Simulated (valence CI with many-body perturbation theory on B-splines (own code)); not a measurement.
## E1 line list for Es XCV

Computed by relativistic CI+MBPT: three valence electrons over a frozen Dirac-Fock core [He], a basis of 11 s, 11 p, 10 d, 8 f, 5 g, 2 h functions for each j, with the one-electron correlation potential Σ1 (screened to all orders), the two-electron term Σ2, the three-electron term Σ3, Breit, model QED; selected single and double excitations, second order for the rest, scaled by the run's own slope (own B-spline code, finite nucleus).

No measured spectrum was set against this ion. As an estimate, large intervals hold to a few tenths of a per cent, small ones and those within an open d or f shell to about a per cent.

Lines 51 to 100 of 571 in falling wavelength, among levels below 276440 × 10³ cm⁻¹, chosen from the strongest by gf and those to the six lowest levels. Wavelengths and rates use the calculated energies. Electric multipoles are in the length gauge, E1 and E2 with the static RPA response of the core. Weak lines are less certain than strong ones. Lines between different terms over intervals too small for the method are left out, as are lines whose strength nearly cancels.

Levels are named by their leading jj configuration (3d3/2^4 stands for four electrons in 3d with j = 3/2), which in mixed levels can hold well under half, so a name can repeat and another be missing. Letters in brackets count levels of one name in rising energy.

| λ vac (nm) | Upper | Lower | A (s⁻¹) | S (a.u.) |
| --- | --- | --- | --- | --- |
| 3.165 | (2s^2 5p3/2) J=3/2 | (2s^2 5s) J=1/2 | 2.67e+12 | 1.67e-01 |
| 3.158 | (2s 2p1/2 5p3/2) J=5/2 | (2s 2p1/2 5s) J=3/2 | 2.61e+12 | 2.43e-01 |
| 3.154 | (2s 2p1/2 5p3/2) J=3/2 [b] | (2s 2p1/2 5s) J=3/2 | 1.21e+12 | 7.47e-02 |
| 2.753 | (2p1/2^2 3d5/2) J=5/2 | (2s 2p1/2 3d5/2) J=3/2 | 2.68e+11 | 1.65e-02 |
| 2.681 | (2p1/2 2p3/2 3d5/2) J=7/2 [b] | (2s 2p3/2 3d5/2) J=5/2 [a] | 1.89e+11 | 1.44e-02 |
| 2.608 | (2p1/2 2p3/2 3d5/2) J=5/2 [b] | (2p1/2 2p3/2 3p3/2) J=3/2 [b] | 3.20e+11 | 1.68e-02 |
| 2.589 | (2s 2p3/2 3d5/2) J=7/2 [a] | (2s 2p3/2 3p3/2) J=5/2 [a] | 3.92e+11 | 2.69e-02 |
| 2.587 | (2s 2p1/2 3d5/2) J=7/2 | (2s 2p1/2 3p3/2) J=5/2 | 4.64e+11 | 3.17e-02 |
| 2.584 | (2s 2p1/2 3d5/2) J=5/2 [a] | (2s 2p1/2 3p3/2) J=3/2 [a] | 4.83e+11 | 2.47e-02 |
| 2.576 | (2s 2p3/2 3d5/2) J=9/2 | (2s 2p3/2 3p3/2) J=7/2 | 4.94e+11 | 4.17e-02 |
| 2.571 | (2p1/2 2p3/2 3d5/2) J=7/2 [a] | (2p1/2 2p3/2 3p3/2) J=5/2 [a] | 4.89e+11 | 3.28e-02 |
| 2.563 | (2s 2p3/2 3d5/2) J=5/2 [b] | (2s 2p3/2 3p3/2) J=3/2 [b] | 3.60e+11 | 1.80e-02 |
| 2.557 | (2s 2p1/2 3d5/2) J=5/2 [b] | (2s 2p1/2 3p3/2) J=3/2 [b] | 4.27e+11 | 2.12e-02 |
| 2.547 | (2p1/2 2p3/2 3d5/2) J=9/2 | (2p1/2 2p3/2 3p3/2) J=7/2 | 4.61e+11 | 3.76e-02 |
| 2.543 | (2s^2 3d5/2) J=5/2 | (2s^2 3p3/2) J=3/2 | 5.34e+11 | 2.60e-02 |
| 2.529 | (2s 2p3/2 3d5/2) J=7/2 [b] | (2s 2p3/2 3p3/2) J=5/2 [b] | 4.91e+11 | 3.14e-02 |
| 2.487 | (2p1/2 2p3/2 3d5/2) J=5/2 [a] | (2p1/2 2p3/2 3p3/2) J=3/2 [a] | 3.21e+11 | 1.46e-02 |
| 2.102 | (2p1/2^2 2p3/2) J=3/2 | (2s 2p1/2 2p3/2) J=5/2 | 1.46e+11 | 2.68e-03 |
| 1.670 | (2s 2p1/2 4d3/2) J=3/2 [b] | (2s 2p1/2 4p1/2) J=1/2 [b] | 3.42e+12 | 3.15e-02 |
| 1.663 | (2s 2p1/2 4d3/2) J=1/2 | (2s 2p1/2 4p1/2) J=1/2 [b] | 5.35e+12 | 2.43e-02 |
| 1.644 | (2s^2 4d3/2) J=3/2 | (2s^2 4p1/2) J=1/2 | 6.41e+12 | 5.62e-02 |
| 1.643 | (2p1/2^2 4d3/2) J=3/2 | (2p1/2^2 4p1/2) J=1/2 | 6.33e+12 | 5.55e-02 |
| 1.640 | (2s 2p1/2 4d3/2) J=3/2 [a] | (2s 2p1/2 4p1/2) J=1/2 [a] | 6.38e+12 | 5.55e-02 |
| 1.639 | (2s 2p1/2 4d3/2) J=5/2 | (2s 2p1/2 4p1/2) J=3/2 | 6.41e+12 | 8.36e-02 |
| 1.624 | (2s 2p1/2 4d3/2) J=3/2 [b] | (2s 2p1/2 4p1/2) J=3/2 | 2.96e+12 | 2.50e-02 |
| 1.614 | (2s 2p1/2 4p3/2) J=3/2 [b] | (2s 2p1/2 4s) J=1/2 [b] | 4.37e+12 | 3.62e-02 |
| 1.611 | (2s 2p1/2 4p3/2) J=1/2 | (2s 2p1/2 4s) J=1/2 [b] | 6.95e+12 | 2.87e-02 |
| 1.597 | (2p1/2^2 4p3/2) J=3/2 | (2p1/2^2 4s) J=1/2 | 7.96e+12 | 6.40e-02 |
| 1.594 | (2s 2p1/2 4p3/2) J=3/2 [a] | (2s 2p1/2 4s) J=1/2 [a] | 8.01e+12 | 6.40e-02 |
| 1.592 | (2s^2 4p3/2) J=3/2 | (2s^2 4s) J=1/2 | 8.17e+12 | 6.51e-02 |
| 1.589 | (2s 2p1/2 4p3/2) J=5/2 | (2s 2p1/2 4s) J=3/2 | 8.13e+12 | 9.66e-02 |
| 1.586 | (2s 2p1/2 4p3/2) J=3/2 [b] | (2s 2p1/2 4s) J=3/2 | 3.69e+12 | 2.90e-02 |
| 0.7036 | (2p1/2 2p3/2 3d3/2) J=5/2 [b] | (2p1/2 2p3/2 3p1/2) J=3/2 [b] | 1.09e+13 | 1.12e-02 |
| 0.7001 | (2s 2p1/2 3d3/2) J=3/2 [b] | (2s 2p1/2 3p1/2) J=1/2 [b] | 1.13e+13 | 7.65e-03 |
| 0.6987 | (2p1/2 2p3/2 3d3/2) J=3/2 [b] | (2p1/2 2p3/2 3p1/2) J=3/2 [b] | 1.19e+13 | 7.98e-03 |
| 0.6980 | (2s 2p1/2 3d3/2) J=1/2 | (2s 2p1/2 3p1/2) J=1/2 [b] | 1.57e+13 | 5.28e-03 |
| 0.6920 | (2p1/2 2p3/2 3d3/2) J=1/2 [b] | (2p1/2 2p3/2 3p1/2) J=3/2 [b] | 1.44e+13 | 4.70e-03 |
| 0.6841 | (2s 2p3/2 3d3/2) J=5/2 [a] | (2s 2p3/2 3p1/2) J=3/2 [a] | 9.70e+12 | 9.20e-03 |
| 0.6837 | (2s 2p3/2 3d3/2) J=5/2 [b] | (2s 2p3/2 3p1/2) J=3/2 [b] | 1.89e+13 | 1.79e-02 |
| 0.6828 | (2s 2p3/2 3d3/2) J=5/2 [a] | (2s 2p3/2 3p1/2) J=5/2 | 1.11e+13 | 1.05e-02 |
| 0.6818 | (2s 2p3/2 3d3/2) J=3/2 [b] | (2s 2p3/2 3p1/2) J=3/2 [b] | 8.93e+12 | 5.59e-03 |
| 0.6814 | (2s 2p3/2 3d3/2) J=3/2 [b] | (2s 2p3/2 3p1/2) J=1/2 | 1.14e+13 | 7.10e-03 |
| 0.6810 | (2p1/2 2p3/2 3d3/2) J=5/2 [a] | (2p1/2 2p3/2 3p1/2) J=5/2 | 4.09e+12 | 3.82e-03 |
| 0.6802 | (2s^2 3d3/2) J=3/2 | (2s^2 3p1/2) J=1/2 | 2.05e+13 | 1.27e-02 |
| 0.6801 | (2s 2p3/2 3d3/2) J=3/2 [a] | (2s 2p3/2 3p1/2) J=3/2 [a] | 1.68e+13 | 1.05e-02 |
| 0.6794 | (2p1/2^2 3d3/2) J=3/2 | (2p1/2^2 3p1/2) J=1/2 | 2.13e+13 | 1.32e-02 |
| 0.6792 | (2s 2p3/2 3d3/2) J=7/2 | (2s 2p3/2 3p1/2) J=5/2 | 2.09e+13 | 2.59e-02 |
| 0.6778 | (2p1/2 2p3/2 3d3/2) J=5/2 [a] | (2p1/2 2p3/2 3p1/2) J=3/2 [a] | 1.63e+13 | 1.50e-02 |
| 0.6767 | (2p1/2 2p3/2 3p3/2) J=3/2 [a] | (2p1/2 2p3/2 3s) J=3/2 [b] | 1.61e+13 | 9.85e-03 |
| 0.6767 | (2s 2p1/2 3d3/2) J=3/2 [a] | (2s 2p1/2 3p1/2) J=1/2 [a] | 2.03e+13 | 1.24e-02 |

A run of the calculation behind this took 1.7 min on one thread of Arm Neoverse V2. The host was shared with other jobs.
